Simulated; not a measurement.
The mean radii <r> (bohr) of the occupied orbitals of an atom or ion are listed with their occupations. Method: non-relativistic Kohn-Sham, LB94 model potential, spin-polarised, spherical densities, point nucleus; computed with a radial shooting solver on a logarithmic mesh with Libxc functionals.

| orbital | occ. | <r> |
|---|---|---|
| 1s up | 1 | 0.01679 |
| 1s down | 1 | 0.01679 |
| 2s up | 1 | 0.07033 |
| 2s down | 1 | 0.07033 |
| 2p up | 3 | 0.05930 |
| 2p down | 3 | 0.05930 |
| 3s up | 1 | 0.1754 |
| 3s down | 1 | 0.1754 |
| 3p up | 3 | 0.1664 |
| 3p down | 3 | 0.1664 |
| 3d up | 5 | 0.1443 |
| 3d down | 5 | 0.1443 |
| 4s up | 1 | 0.3767 |
| 4s down | 1 | 0.3767 |
| 4p up | 3 | 0.3766 |
| 4p down | 3 | 0.3766 |
| 4d up | 5 | 0.3737 |
| 4d down | 5 | 0.3737 |
| 4f up | 7 | 0.3626 |
| 4f down | 7 | 0.3626 |
| 5s up | 1 | 0.7825 |
| 5s down | 1 | 0.7833 |
| 5p up | 3 | 0.8175 |
| 5p down | 3 | 0.8187 |
| 5d down | 5 | 0.9133 |
| 5d up | 5 | 0.9116 |
| 6s down | 1 | 1.623 |
| 6s up | 1 | 1.637 |
| 6p up | 3 | 1.782 |
| 6p down | 1 | 1.766 |

Name the element and its charge. Open shells, if any, are filled with parallel spins first.

Answer. Z = 90, thorium, charge +6: Th6+ in [Hg] 6p4. The 1s radius gives Z: for a bare nucleus <r> = 1.5/Z, 0.01667 bohr for Z = 90, and screening makes it slightly larger (0.01679 here). The occupations add up to 84, and the charge is Z minus that.

Run time: the calculation behind this took 0.28 s (wall time) on one thread (processor not recorded).
